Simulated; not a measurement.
Exchange energies: the exact (Fock) value of the Kohn-Sham orbitals and density-functional approximations, as 100 (|E| - |E exact|)/|E exact|, negative where the magnitude is too small. Species: Lr100+ [He] 2s1; Rg [Rn] 5f14 6d10 7s1; No [Rn] 5f14 7s2. All-electron calculation, non-relativistic Kohn-Sham, r2SCAN, spin-polarised, spherical densities, point nucleus; meta-GGA in the generalised Kohn-Sham scheme. Program: a radial shooting solver on a logarithmic mesh with Libxc functionals. Every spin shell is full or empty, so the densities are truly spherical. Functionals are evaluated on that one density, not self-consistently.

[
 {"functional": "exact (hartree)", "Lr100+": "-73.9993", "Rg": "-586.990", "No": "-511.803"},
 {"functional": "LDA", "Lr100+": "-13.16", "Rg": "-3.31", "No": "-3.37"},
 {"functional": "PBE", "Lr100+": "-1.40", "Rg": "-0.36", "No": "-0.30"},
 {"functional": "PBEsol", "Lr100+": "-5.62", "Rg": "-1.60", "No": "-1.59"},
 {"functional": "revPBE", "Lr100+": "-0.12", "Rg": "-0.30", "No": "-0.23"},
 {"functional": "RPBE", "Lr100+": "+0.14", "Rg": "-0.27", "No": "-0.20"},
 {"functional": "PW91", "Lr100+": "-1.09", "Rg": "0.00", "No": "+0.07"},
 {"functional": "PW86", "Lr100+": "+0.28", "Rg": "-0.52", "No": "-0.43"},
 {"functional": "OPTX", "Lr100+": "-0.26", "Rg": "+2.23", "No": "+2.21"},
 {"functional": "WC", "Lr100+": "-3.37", "Rg": "-0.57", "No": "-0.53"},
 {"functional": "B86b", "Lr100+": "-0.51", "Rg": "-0.06", "No": "+0.01"},
 {"functional": "EV93", "Lr100+": "+4.04", "Rg": "-0.62", "No": "-0.53"},
 {"functional": "APBE", "Lr100+": "+0.13", "Rg": "+0.15", "No": "+0.23"},
 {"functional": "SCAN", "Lr100+": "-0.27", "Rg": "-0.06", "No": "+0.02"}
]

Timing: 3 timed runs behind this needed 0.04 to 0.27 s of wall time each, on one thread (processor not recorded).
